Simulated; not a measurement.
Basis sets compared for cis-HfBr2(OAc)2 (C₄H₆Br₂HfO₄). Charge 0, multiplicity 1. Geometry PBE-D4/def2-SVP. The program on 2 threads of AMD EPYC 7R13 on a shared host and a share (18 GiB) of an NVIDIA H100 80GB HBM3; times are rough, and most runs start from earlier orbitals.

```xyz
17

Hf    0.6154   -1.4767   -0.1121
Br    1.4748   -2.6707   -2.1560
Br    0.9425   -3.1291    1.7604
O    -0.5270    0.0372   -1.3588
C    -1.6131   -0.5341   -1.0202
C    -2.9545   -0.0535   -1.4706
O    -1.5225   -1.5686   -0.2375
H    -2.8530    0.7368   -2.2350
H    -3.5015    0.3424   -0.5896
H    -3.5431   -0.9084   -1.8586
O     2.1943   -0.0468    0.1160
C     1.5547    0.6592    1.0018
C     2.1981    1.8681    1.6006
O     0.3900    0.2649    1.3298
H     2.5644    2.5304    0.7908
H     3.0882    1.5463    2.1803
H     1.4921    2.4027    2.2588
```

In the def2 sets Hf takes a core potential; there is no spin–orbit coupling. Single mean-field runs in def2-TZVP are fitted with def2-universal-jkfit.

Binding counts from free atoms (Hf triplet, Br doublet, O triplet, C triplet, H doublet) in the same basis, without a counterpoise term.

```json
{"level": "PBE-D4/def2-SVP", "functions": "238", "energy (Eh)": "-5651.4254", "HOMO (eV)": "-6.83", "LUMO (eV)": "-2.85", "binding per atom (eV)": "4.94", "wall time": "7.5 s"}
{"level": "PBE0-D4/def2-SVP", "functions": "238", "energy (Eh)": "-5651.5717", "HOMO (eV)": "-8.10", "LUMO (eV)": "-2.03", "binding per atom (eV)": "4.79", "wall time": "13 s"}
```

Question: Estimate the rows for PBE-D4/def2-TZVP (with forces), PBE0-D4/def2-TZVP.

Answer: 
```json
{"level": "PBE-D4/def2-TZVP (with forces)", "functions": "420", "energy (Eh)": "-5652.5794", "HOMO (eV)": "-6.88", "LUMO (eV)": "-2.82", "binding per atom (eV)": "4.88", "wall time": "6.5 s"}
{"level": "PBE0-D4/def2-TZVP", "functions": "420", "energy (Eh)": "-5652.7271", "HOMO (eV)": "-8.11", "LUMO (eV)": "-1.93", "binding per atom (eV)": "4.74", "wall time": "8 s"}
```
